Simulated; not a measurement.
Q: Species: No4+. Configuration: [Rn] 5f12. Method: Dirac Kohn-Sham, PBE, spin-unpolarised, spherical densities, finite nucleus; open shells fill j = l - 1/2 first; Fermi nuclear charge, rms radius 5.9 fm (estimated from 0.836 A^(1/3) + 0.57 fm); computed with a radial shooting solver on a logarithmic mesh with Libxc functionals.

Spin-orbit splittings of the eigenvalues, e(l+1/2) - e(l-1/2), with zeta = 2 splitting/(2l+1) and mean radii in bohr:

shell  occ.  splitting (eV)  zeta (eV)  <r> j=l-1/2  <r> j=l+1/2
2p        6            6486       4324      0.03804      0.04974
3p        6            1534       1023       0.1169       0.1377
3d       10           290.0      116.0       0.1180       0.1240
4p        6           420.2      280.1       0.2666       0.3060
4d       10           73.70      29.48       0.2991       0.3103
4f       14           20.72      5.920       0.2920       0.2973
5p        6           110.8      73.89       0.5608       0.6428
5d       10           16.35      6.542       0.6982       0.7256
5f       12           2.586     0.7389       0.9638       0.9903
6p        6               ?          ?        1.295        1.529

Estimate the 6p splitting.

A: 18.84 eV (zeta = 12.56 eV).

The run behind this took 0.18 s of wall time on one thread (processor not recorded).
